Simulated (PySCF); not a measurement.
Br₄Hf, charge +1, doublet, at a GFN2-xTB geometry of the parent state (such geometries of metal compounds can be far from the true shape) (the multiplicity is a formal guess) (core potentials on Hf).

PySCF was given this input:
```python
from pyscf import gto, scf

mol = gto.Mole()
mol.atom = '''
    Hf   -0.000000   -0.000000    0.000000
    Br    1.982655   -0.575252   -1.454717
    Br    0.767575    0.306478    2.386407
    Br   -1.057251    2.139766   -0.825628
    Br   -1.692979   -1.870992   -0.106061
'''
mol.basis = 'def2-svp'
mol.ecp = {'Hf': 'def2-svp'}
mol.charge = 1
mol.spin = 1
mol.verbose = 4
mol.build()

mf = scf.UHF(mol)
mf = mf.density_fit(auxbasis='def2-universal-jkfit')
mf.kernel()
```

Q: What is the computed <S^2> (DF-HF/def2-SVP in PySCF)?

A: 0.848

Q: Estimate the total energy that DF-HF/def2-SVP returns for this input.

A: -10335.8002 Eh

Q: What is the computed nuclear repulsion energy (DF-HF/def2-SVP)?

A: 1295.1257 Eh

These values belong to the state on which the SCF converged, which isn't shown to be the lowest.

Q: Roughly what does it cost on one core?

A: very roughly 11 core-seconds.
